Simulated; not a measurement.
Values are calculated unless marked as measured or tabulated.
Bh CVI, 2 electrons, occupied as [He] (the NIST ground configuration). Code: a radial shooting solver on a logarithmic mesh with Libxc functionals. Model: scalar-relativistic Kohn-Sham, LDA (Slater exchange, Perdew-Wang correlation), spin-polarised, spherical densities, point nucleus.

Normalised radial functions P(r) = r R(r), r in bohr:

r	1s	2s
0.001287	5.3212	2.2002
0.001547	5.8061	2.3731
0.001845	6.2785	2.5305
0.002218	6.7690	2.6778
0.002666	7.2397	2.7955
0.003205	7.6690	2.8681
0.003852	8.0304	2.8764
0.00463	8.2928	2.7982
0.005566	8.4219	2.6084
0.006637	8.3887	2.2988
0.007978	8.1603	1.8189
0.009589	7.7130	1.1637
0.01153	7.0425	0.3319
0.01385	6.1684	-0.6552
0.01665	5.1395	-1.7450
0.02002	4.0325	-2.8481
0.02387	2.9892	-3.8018
0.02869	2.0088	-4.5540
0.03449	1.2173	-4.9229
0.04146	0.6513	-4.8239
0.04983	0.3001	-4.2644
0.0599	0.1155	-3.3641
0.072	0.0358	-2.3302
0.08585	0.0092	-1.4238
0.1032	0.0016	-0.7151
0.124	0.0002	-0.2910
0.1491	0.0000	-0.0922

1s: eigenvalue -188197 eV, 0 radial nodes, <r> = 0.0106 bohr, 90 % of the charge inside 0.0200 bohr. 2s (empty): eigenvalue -48920 eV, 1 radial node at r = 0.0123 bohr, <r> = 0.0431 bohr, 90 % of the charge inside 0.0678 bohr.

The run behind this took 0.05 s of wall time on one thread (processor not recorded).
